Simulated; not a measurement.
Reactions of C3H5ClOSi (`C[SiH](Cl)C#CO`).

Isolated molecules relaxed with PBE0-D4/def2-TZVP; ΔE leaves out vibrations. CBS: MP2 limit from def2 TZ/QZ plus the TZ coupled-cluster correction, frozen cores. This one scheme is used for every species. Functionals use def2-TZVPP. B3LYP here is the variant with VWN-RPA as its local correlation; programs differ in this. For Br, Ge, Se outer-core shells are correlated without core-valence functions, which leaves a few kJ/mol of doubt a bond. Scalar relativity is left out up to krypton. One conformer a species, not always the lowest.

| reaction | B3LYP-D4 (eV) | PBE0-D4 (eV) | r2SCAN-D4 (eV) | CCSD(T)/CBS(def2) (eV) |
| --- | --- | --- | --- | --- |
| `C[SiH](Cl)C#CO` + `BSC` → `BS[SiH](C)Cl` + `CC#CO` | -0.25 | -0.31 | -0.23 | -0.26 |
| `C[SiH](Cl)C#CO` + `O[BH][GeH3]` → `C[SiH](Cl)[GeH3]` + `OBC#CO` | -0.45 | -0.47 | -0.45 | -0.36 |
| `C[SiH](Cl)C#CO` + H₂O → `OC#CO` + `C[SiH2]Cl` | 1.65 | 1.63 | 1.72 | 1.82 |
| `C[SiH](Cl)C#CO` + H₂ → `C#CO` + `C[SiH2]Cl` | 0.35 | 0.35 | 0.42 | 0.35 |
| `C[SiH](Cl)C#CO` + H₂Se → `C[SiH2]Cl` + `OC#C[SeH]` | 0.94 | 0.92 | 0.99 | 0.99 |
| `C[SiH](Cl)C#CO` + H₂S → `C[SiH](S)Cl` + `C#CO` | -0.11 | -0.14 | -0.10 | -0.12 |
| `C[SiH](Cl)C#CO` + `COCO` → `CO[SiH](C)Cl` + `OC#CCO` | -0.69 | -0.65 | -0.63 | -0.68 |
| `C[SiH](Cl)C#CO` + HBr → `C[SiH](Cl)Br` + `C#CO` | -0.47 | -0.49 | -0.46 | -0.51 |
| `C[SiH](Cl)C#CO` + `C=C[SiH2]Cl` → `C=C[Si@H](Cl)C#C[Si@H](C)Cl` + H₂O | -1.22 | -1.16 | -1.18 | -1.40 |
| `C[SiH](Cl)C#CO` + `N[CH2][GeH3]` → `C[SiH](Cl)CN` + `OC#[C][GeH3]` | 0.12 | 0.10 | 0.13 | 0.11 |

Largest T1 diagnostic: 0.015, for `OBC#CO`.

Wall-clock times of runs on species here (2 to 17 atoms): PBE0-D4/def2-TZVPP single point (26 runs), 0.05 to 4.5 s each on 2 to 4 threads, plus one NVIDIA H100 GPU for one of the runs; PBE0-D4/def2-TZVP vibrational analysis (22 runs), 0.15 s to 2.8 min each on 2 to 4 threads. They ran on various AMD EPYC, Arm Neoverse and Intel Xeon processors (where recorded). Some hosts and some GPUs were shared, so the times are rough. The program was a development build.
